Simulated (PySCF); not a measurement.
Several structures and their simulated spectra, in scrambled order.

A. SMILES C1C[C@H]2CC[C@@H]1O2
B. `FC(F)(F)CC1=CC=C[SiH2]1`
C. `N#CC1C(F)=C1F`

Spectrum 1. ¹³C{¹H} NMR (computed): δ 155.8 (CH), 155.0 (CH), 143.3 (C), 136.7 (CH), 135.3 (C), 44.6 (CH2).

Spectrum 2. ¹³C{¹H} NMR (computed): δ 78.5 (CH), 33.5 (CH2).

Spectrum 3. ¹³C{¹H} NMR (computed): δ 122.5 (C, t, J = 4.1 Hz), 107.9 (C, m), 33.7 (CH, t, J = 19.6 Hz).

- geometry from GFN2-xTB
- shielding tensors at PBE0/pcSseg-1 (GIAO)
- couplings computed with B3LYP/pcJ-1
- program: PySCF 2.14
- one conformer, gas phase, non-relativistic, equivalent nuclei averaged

References, each an isolated molecule treated in the same way: ¹³C (186.93 ppm) vs TMS. Splittings of carbon signals by F and P are missing where no couplings were computed. One-bond C–F couplings are unscaled and too large by tens of Hz. Shifts are as computed. Against solution values, carbons near 30 ppm lie about +3 ppm off and those near 130 ppm about +5 ppm. Of 1211 compounds with measured shifts, 218 miss one by over three times the rms of a fit or turn the order of signals round; such compounds aren't used in these exercises.

**Question.** Match each spectrum to its structure.

**Answer.** 1–B, 2–A, 3–C.

- Spectrum 1 (B): 6 ¹³C signals; δC 155.8 is an alkene CH; δC 155.0 is an alkene CH.
- Spectrum 2 (A): 2 ¹³C signals; δC 78.5 is an sp3 CH bonded to O; δC 33.5 is an sp3 CH2 in a ring.
- Spectrum 3 (C): 3 ¹³C signals; δC 122.5 is a nitrile carbon; δC 107.9 is a fully substituted alkene carbon.

Wall times: PBE0/pcSseg-1 NMR shielding (3 runs, 8 to 17 atoms), 8.7 to 70 s each; B3LYP/pcJ-1 indirect spin-spin coupling (8 atoms), 34 s. They ran on one thread of Arm Neoverse N1 or Arm Neoverse V1 (where recorded). The times give a sense of scale, and aren't a controlled comparison. Some hosts were shared with other jobs.
